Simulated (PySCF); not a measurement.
# `C([C@@H]1C(=C)[C@H]1[SiH2]O)C`, C$_{6}$H$_{12}$OSi

Geometry:
```csv
atom,x (Å),y (Å),z (Å)
C1,-0.774,2.533,0.078
C2,-0.400,1.279,0.129
C3,0.268,0.146,-0.508
C4,1.774,0.100,-0.633
C5,2.281,-1.339,-0.646
C6,-0.388,0.011,0.866
Si7,-1.979,-0.987,1.055
O8,-2.930,-0.797,-0.250
H9,-0.536,3.161,-0.766
H10,-1.319,2.996,0.885
H11,-0.247,-0.333,-1.337
H12,2.076,0.603,-1.556
H13,2.223,0.642,0.203
H14,3.365,-1.364,-0.734
H15,1.995,-1.847,0.272
H16,1.853,-1.883,-1.486
H17,0.297,-0.030,1.706
H18,-2.664,-0.530,2.268
H19,-1.728,-2.421,1.021
H20,-3.172,0.068,-0.571
```

Computed with PySCF 2.14.0, TDDFT BHandHLYP/def2-SVPD circular dichroism and optical rotation, one conformer, gas phase. Geometry: GFN2-xTB.

The molecule is flexible and this is one conformer; a measurement averages over conformers. States above about 8.4 eV (minus the energy of the highest occupied orbital) lie near or above the ionisation threshold and depend on the basis.

Task: What are the CIP labels of the stereocentres?

Result: C3 R, C6 S.

Task: List the lowest 12 singlet excitations with oscillator and rotatory strengths.

Result: Rotatory strengths R in 10⁻⁴⁰ esu² cm², velocity form and length form (origin at the centre of mass); f in length form.
```csv
state,E (eV),λ (nm),f,R (velocity),R (length),main
1,6.62,187,0.069,+145.3,+146.7,"HOMO−1→LUMO+1 0.36, HOMO→LUMO+1 0.21"
2,6.93,179,0.049,-34.7,-36.0,HOMO→LUMO 0.81
3,7.25,171,0.300,-81.4,-82.1,"HOMO→LUMO+1 0.58, HOMO−2→LUMO+1 0.15"
4,7.47,166,0.117,+42.0,+44.2,"HOMO−2→LUMO+1 0.35, HOMO−1→LUMO 0.17"
5,7.59,163,0.0008,-15.1,-11.2,"HOMO→LUMO+2 0.29, HOMO→LUMO+3 0.21"
6,7.88,157,0.038,-40.9,-40.7,"HOMO→LUMO+2 0.41, HOMO−1→LUMO 0.28"
7,7.97,156,0.008,-5.2,-6.9,"HOMO−2→LUMO 0.53, HOMO−2→LUMO+1 0.13"
8,8.03,154,0.017,+9.8,+9.3,"HOMO→LUMO+5 0.44, HOMO→LUMO+4 0.21"
9,8.18,152,0.019,-4.6,-6.1,"HOMO→LUMO+3 0.40, HOMO−1→LUMO+2 0.09"
10,8.40,148,0.001,+5.6,+4.1,"HOMO→LUMO+4 0.42, HOMO−1→LUMO+2 0.15"
11,8.49,146,0.019,-31.0,-30.7,"HOMO−1→LUMO+2 0.46, HOMO→LUMO+4 0.12"
12,8.57,145,0.007,-52.9,-50.5,"HOMO−2→LUMO+2 0.56, HOMO−2→LUMO+1 0.10"
```

Among the states computed, the strongest CD band (largest |R|) is state 1. The largest dissymmetry factor in size, g = 4R/(D+G), with D and G the electric and magnetic dipole strengths, is -0.1 for state 5 (velocity form, f = 0.002), among bands with |R| over 0.5. The mirror image has the same energies and oscillator strengths and all R with the opposite sign.

Run time: the PySCF run behind this (20 atoms in its input) took 95 s of wall time on one thread of Arm Neoverse V2, with a peak memory of 1.1 GiB. The host was shared, so the time is rough.
